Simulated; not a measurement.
Results of the Gaussian-basis code of the program.

A structure relaxed at PBE0-D4/def2-TZVP, charge 0, multiplicity 1:

| atom | x (Å) | y (Å) | z (Å) |
| --- | --- | --- | --- |
| C1 | -0.562 | -1.430 | 0.036 |
| C2 | -0.227 | 0.011 | -0.187 |
| Ge3 | 1.274 | 0.808 | 0.750 |
| C4 | -0.910 | 0.795 | -1.006 |
| F5 | -1.968 | 0.362 | -1.711 |
| H6 | -0.783 | -1.619 | 1.091 |
| H7 | -1.425 | -1.740 | -0.554 |
| H8 | 0.283 | -2.072 | -0.230 |
| H9 | 1.059 | 0.696 | 2.270 |
| H10 | 2.570 | 0.060 | 0.391 |
| H11 | 1.400 | 2.287 | 0.351 |
| H12 | -0.708 | 1.843 | -1.201 |

Give its formula and SMILES.

C3H7FGe, `C/[C]([GeH3])=C\F`.

Point group (tolerance 0.08 Å, 0.16 Å for H)?

Cs.

Summarise the bond lengths by kind.

2 × C–C 1.323 to 1.496 Å; 4 × C–H 1.084 to 1.094 Å; 1 × C–Ge 1.941 Å; 3 × Ge–H 1.537 to 1.539 Å; 1 × C–F 1.343 Å.

Wall time of a run on this molecule (12 atoms): PBE0-D4/def2-TZVP relaxation, 83 s. It ran on 4 threads of Arm Neoverse V1. The host was shared, so the time is rough. The program was a development build.
